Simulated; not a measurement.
An input meant for Al15As14H36⁻, a nanocrystal cut from zinc blende AlAs (hydrogen-capped) (charge -1, singlet; atoms displaced at random, 0.08 Å in each coordinate).

```yaml
crystal:
  periodic: [false, false, false]
  atoms:
    - {symbol: As, position_ang: [-3.739270, -1.218944, 2.188338]}
    - {symbol: As, position_ang: [-4.196188, 1.499941, -1.214991]}
    - {symbol: As, position_ang: [-1.293170, -4.358831, 1.445269]}
    - {symbol: As, position_ang: [1.395523, -4.149022, -0.986463]}
    - {symbol: As, position_ang: [-1.285040, 1.533378, -3.940031]}
    - {symbol: As, position_ang: [1.197308, -1.111778, -3.754996]}
    - {symbol: As, position_ang: [-1.449334, -1.193241, -1.025246]}
    - {symbol: As, position_ang: [-1.437001, 1.416641, 1.923606]}
    - {symbol: As, position_ang: [1.261581, -1.230711, 1.890420]}
    - {symbol: As, position_ang: [1.488527, 1.636985, -1.042064]}
    - {symbol: As, position_ang: [-1.529213, 4.034629, -0.948647]}
    - {symbol: As, position_ang: [1.692521, 4.353896, 1.732714]}
    - {symbol: As, position_ang: [3.888813, -1.560309, -0.927299]}
    - {symbol: As, position_ang: [3.966125, 1.450984, 2.134191]}
    - {symbol: Al, position_ang: [-2.866334, -2.649494, 0.137825]}
    - {symbol: Al, position_ang: [-2.729239, -0.119553, -2.701383]}
    - {symbol: Al, position_ang: [-2.304513, 0.224916, 3.794691]}
    - {symbol: Al, position_ang: [-3.086169, 3.014131, 0.589094]}
    - {symbol: Al, position_ang: [-0.115195, -2.837214, -2.501170]}
    - {symbol: Al, position_ang: [-0.170014, -5.957131, 0.050812]}
    - {symbol: Al, position_ang: [0.467109, -3.112497, 2.985790]}
    - {symbol: Al, position_ang: [2.592915, -2.846469, 0.908678]}
    - {symbol: Al, position_ang: [0.103614, 0.242340, -5.632828]}
    - {symbol: Al, position_ang: [0.010719, 2.989366, -2.456445]}
    - {symbol: Al, position_ang: [2.940464, 0.291817, -2.563490]}
    - {symbol: Al, position_ang: [0.210480, 0.257970, 0.395466]}
    - {symbol: Al, position_ang: [-0.542133, 3.802587, 2.926151]}
    - {symbol: Al, position_ang: [2.215306, 0.273681, 3.620894]}
    - {symbol: Al, position_ang: [3.136267, 3.002099, 0.286067]}
    - {symbol: H, position_ang: [-4.545722, -2.206798, 2.983681]}
    - {symbol: H, position_ang: [-4.799600, -0.398504, 1.649658]}
    - {symbol: H, position_ang: [-5.204460, 2.296212, -1.937681]}
    - {symbol: H, position_ang: [-5.238559, 0.579167, -0.468990]}
    - {symbol: H, position_ang: [-2.125168, -4.898392, 2.374163]}
    - {symbol: H, position_ang: [2.300415, -4.858809, -1.705954]}
    - {symbol: H, position_ang: [-2.122951, 2.216983, -4.746998]}
    - {symbol: H, position_ang: [2.230791, -2.093549, -4.707481]}
    - {symbol: H, position_ang: [-2.617432, 4.906039, -2.056147]}
    - {symbol: H, position_ang: [-0.987120, 5.373428, -0.375551]}
    - {symbol: H, position_ang: [1.368256, 5.597658, 0.827233]}
    - {symbol: H, position_ang: [2.375222, 5.074755, 2.656053]}
    - {symbol: H, position_ang: [4.720138, -2.176565, -1.898395]}
    - {symbol: H, position_ang: [5.190197, -0.826267, -0.418649]}
    - {symbol: H, position_ang: [5.024659, 0.476547, 1.403630]}
    - {symbol: H, position_ang: [5.009761, 2.355507, 2.771398]}
    - {symbol: H, position_ang: [-4.091503, -3.306463, -0.397576]}
    - {symbol: H, position_ang: [-3.827222, -0.797750, -3.607581]}
    - {symbol: H, position_ang: [-3.349793, 1.231689, 4.624835]}
    - {symbol: H, position_ang: [-1.180811, -0.782181, 4.426464]}
    - {symbol: H, position_ang: [-4.300859, 3.843783, 1.230956]}
    - {symbol: H, position_ang: [-0.932191, -3.686440, -3.415218]}
    - {symbol: H, position_ang: [-1.051161, -6.521650, -1.288666]}
    - {symbol: H, position_ang: [0.667378, -6.993860, 1.066320]}
    - {symbol: H, position_ang: [1.756084, -3.996889, 2.310430]}
    - {symbol: H, position_ang: [0.186781, -3.448993, 4.400521]}
    - {symbol: H, position_ang: [3.952995, -3.457438, 1.428334]}
    - {symbol: H, position_ang: [-0.887564, -0.719308, -6.622471]}
    - {symbol: H, position_ang: [1.226657, 1.278406, -6.241077]}
    - {symbol: H, position_ang: [0.827929, 4.232273, -3.438647]}
    - {symbol: H, position_ang: [3.839701, 1.031402, -3.473941]}
    - {symbol: H, position_ang: [-0.421100, 3.594524, 4.518655]}
    - {symbol: H, position_ang: [-1.589359, 4.784935, 2.308024]}
    - {symbol: H, position_ang: [1.360233, 1.611073, 3.948225]}
    - {symbol: H, position_ang: [3.117657, -0.567355, 4.680167]}
    - {symbol: H, position_ang: [4.076009, 3.820961, -0.651433]}
basis:
  gaussian: {orbitals: cc-pVDZ, fitting: {mean_field: def2-universal-jkfit}}
total_charge: -1
hamiltonian: {xc: {name: HF}}
correlation: {method: mp2, frozen_orbitals: {As: 9}}
scf: {omitted_lower_state_checks: [starts]}
```

```sh
$ dft run in.yaml --threads 11 --pin off --events-out ev --progress --plain --max-ram 174080MiB --backend cuda --devices 0, --max-vram 75GiB
```

It prints (some lines left out):

```
Functional definition: HF
Error: "frozen_orbitals" has no count for Al
```

Task: What is wrong with this run?

Result: Frozen orbitals are typed for one element alone, and the program wants a count for each (the count typed has to fit that element's core, too). The program refused the input.

Timing: the run behind this (65 atoms in its input) lasted 4.8 s of wall time on one NVIDIA H100 GPU, with 11 threads of AMD EPYC 7R13. The host was shared, and the program was a development build.
